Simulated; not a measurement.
Values are calculated unless marked as measured or tabulated.
Question: Coulomb parameter of the 3d shell of the copper ion Cu2+ in the model configuration [Ar] 3d8 4p1, as a second difference U = [E(n + 0.25) + E(n - 0.25) - 2 E(n)] / (0.25)^2 with all orbitals relaxed. "Bare": the charge of the atom changes with n. "Screened": the 4p shell takes up the change at fixed total charge, which measures U(3d,3d) + U(4p,4p) - 2 U(3d,4p). Level of theory: Dirac Kohn-Sham, PBE, spin-unpolarised, spherical densities, finite nucleus; open shells are shared between the two j in proportion to 2j + 1; Fermi nuclear charge, rms radius 3.8823 fm (a radial shooting solver on a logarithmic mesh with Libxc functionals). Estimate both.

Answer: U(bare) = 19.027 eV, U(screened by 4p) = 6.297 eV.

Run times: 5 timed runs behind this took 0.08 to 0.09 s of wall time each (median 0.09 s), on one thread of Arm Neoverse V2. The hosts were shared with other jobs, which can slow a run.
